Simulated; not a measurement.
Consider the redistribution: `OC1COB1F` + `[OH][Sn]([F])([F])[SiH3]` → `OC1COB1[SiH3]` + `[OH][Sn]([F])([F])[F]`.

Isolated molecules relaxed with PBE0-D4/def2-TZVP; ΔE leaves out vibrations. CCSD(T)/CBS adds triple-zeta CCSD(T) − MP2 to the extrapolated MP2 energy (def2 sets, frozen cores). Functionals use def2-TZVPP. Elements past krypton have def2 core potentials. For Sn outer-core shells are correlated without core-valence functions, which leaves a few kJ/mol of doubt a bond. Each species was taken in one conformer, which may not be the lowest.

| level | ΔE (kJ/mol) | difference from CCSD(T)/CBS |
| --- | --- | --- |
| PBE-D4 | 176.7 | 2.0 |
| ωB97M-V | 183.5 | 8.8 |
| B2PLYP | 181.5 | 6.8 |
| r2SCAN | 179.8 | 5.1 |
| PBE0 | 184.3 | 9.6 |
| MP2/def2-TZVPP | 181.6 | 6.9 |
| HF/def2-QZVPP | 183.8 | 9.1 |
| SCS-MP2/def2-QZVPP | 174.1 | -0.6 |
| MP2/CBS(def2) | 180.5 | 5.8 |
| CCSD/CBS(def2) | 178.7 | 4.0 |
| CCSD(T)/CBS | 174.7 | 0 |

Largest T1 diagnostic among the species: 0.015.

In def2-TZVPP, CCSD(T) changes the Hartree–Fock value by −11.9 kJ/mol (the triples alone add −3.9 kJ/mol) and MP2 changes it by −6.2 kJ/mol. From PBE to PBE0 (25 % exact exchange), in def2-TZVPP and without D4, ΔE moves by +6.6 kJ/mol.

CCSD(T)/CBS has its own doubt, a few kJ/mol and more with outer-core shells, so smaller differences from it don't rank the levels.

Wall times of runs on species here (6 to 13 atoms): PBE-D4/def2-TZVPP single point (4 runs), 1.4 to 4.3 s each; B97M-V/def2-TZVPP single point (2 runs), 4.8 to 14 s each; PBE0-D4/def2-TZVP relaxation (4 runs), 12 to 64 s each; CCSD(T)/def2-TZVPP single point (4 runs), 43 s to 19 min each. They ran on 4 threads of various Arm Neoverse and Intel Xeon processors. The hosts were shared, so the times are rough. The program was a development build.
